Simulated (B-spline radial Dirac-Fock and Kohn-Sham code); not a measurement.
# Photoemission from No²⁺ at 2330 eV, detector at θ = 30°, φ = 0°

System: nobelium as No²⁺ in the configuration 1s2 2s2 2p6 3s2 3p6 3d10 4s2 4p6 4d10 4f14 5s2 5p6 5d10 5f14 6s2 6p6. Level of theory: Dirac-Hartree-Slater photoionisation with a Latter tail; cross sections with all multipoles, angular parameters from the dipole term and its interference with E2; a radial B-spline solver. Thresholds are orbital energies of the model. For linearly polarised light dσ/dΩ = σ/(4π) [1 + β P₂(cos θ) + (δ + γ cos²θ) sin θ cos φ], with θ from the polarisation vector and φ the angle between the beam and the projection of the electron momentum on the plane normal to the polarisation. The dipole factor is 1 + βP₂ and the non-dipole term is the rest of the bracket. Open shells are filled statistically over j.

Input file task.json (cfg lists n, l and occupation; rrms is the nuclear radius in fm):

```json
{"items": [{
  "Z": 102,
  "q": 2,
  "cfg": [[1, 0, 2], [2, 0, 2], [2, 1, 6], [3, 0, 2], [3, 1, 6], [3, 2, 10], [4, 0, 2], [4, 1, 6], [4, 2, 10], [4, 3, 14], [5, 0, 2], [5, 1, 6], [5, 2, 10], [5, 3, 14], [6, 0, 2], [6, 1, 6]],
  "A": 259,
  "rrms": 5.8989,
  "do": "xps",
  "hv": [60, 89.0, 91.3, 106.0, 114.0, 131.0, 134.0, 150, 168.0, 200, 215.0, 231.0, 355.0, 600, 668.0, 675.0, 931.0, 1000, 1810.0, 2330.0, 2350.0, 2940.0, 5414.7, 6880.0, 8047.8, 8160.0, 9900.0, 12000, 14000.0]
}]}
```

Run with: `python xray2_run.py task.json out`

```csv
subshell,threshold (eV),σ (kb),β,γ,δ,dipole factor,non-dipole term,dσ/dΩ (kb/sr)
4s,2086.4,15.2,1.09,1.11,0.017,1.679,+0.426,2.54
4p1/2,1891.8,12.6,0.46,0.56,0.183,1.287,+0.303,1.60
4p3/2,1464.3,69.0,0.88,0.44,0.056,1.552,+0.191,9.57
4d3/2,1154.7,100,0.75,0.12,0.027,1.467,+0.057,12.1
4d5/2,1079.3,148,1.09,0.07,0.016,1.682,+0.033,20.2
4f5/2,669.9,152,0.99,0.08,0.070,1.618,+0.064,20.4
4f7/2,648.5,191,1.00,0.10,0.072,1.627,+0.072,25.8
5s,498.3,6.08,1.38,0.83,0.002,1.859,+0.312,1.05
5p1/2,415.9,5.57,1.37,0.78,-0.020,1.856,+0.284,0.948
5p3/2,302.6,20.7,1.30,0.30,-0.006,1.811,+0.109,3.16
5d3/2,181.0,22.8,1.13,0.01,0.001,1.704,+0.003,3.09
5d5/2,164.3,32.4,1.37,-0.03,0.003,1.854,-0.010,4.76
5f5/2,29.18,16.2,1.13,0.17,0.067,1.705,+0.098,2.32
5f7/2,26.62,19.6,1.13,0.19,0.069,1.703,+0.106,2.83
6s,84.68,1.31,1.42,0.76,0.000,1.888,+0.285,0.227
6p1/2,59.52,1.03,1.46,0.68,-0.026,1.912,+0.243,0.177
6p3/2,41.88,3.01,1.35,0.26,-0.009,1.846,+0.092,0.465
```

Values without a named source are computed, but for edge energies of neutral atoms, which are taken from tables.
